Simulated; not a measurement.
Species: the astatine anion At-. Configuration: [Rn]. Method: scalar-relativistic Kohn-Sham, LDA (Slater exchange, Perdew-Wang correlation), spin-unpolarised, spherical densities, point nucleus; Watson sphere of charge +1 and radius 6.12 bohr; computed with a radial shooting solver on a logarithmic mesh with Libxc functionals.

Radial electron density D(r) = 4 pi r^2 rho(r):

r (bohr)   D(r) (e/bohr)
0.000689           8.725
0.0009413          13.62
0.001276           20.71
0.001743           31.15
0.002362           45.07
0.003227           63.30
0.004409           84.21
0.005975           103.8
0.008162           117.4
0.01106            119.2
0.01511            111.0
0.02048            106.2
0.02798            122.1
0.03792            152.5
0.05181            161.0
0.07021            136.2
0.09592            132.8
0.13               154.0
0.1776             120.6
0.2426             89.42
0.3288             105.7
0.4492             74.60
0.6088             36.98
0.8318             28.08
1.127              17.20
1.54               7.986
2.087              4.651
2.851              2.534
3.864              1.013
5.279             0.2637
7.155            0.03962
9.775           0.002201

D(r) has 4 maxima, at r = 0.00997, 0.0474, 0.131, 0.331 bohr, and minima at 0.0195, 0.0837, 0.237 bohr, inside which lie 1.86, 10.92, 30.10 electrons.

Timing: the run behind this took 0.43 s on one thread of Arm Neoverse N1. The host was shared with other jobs.
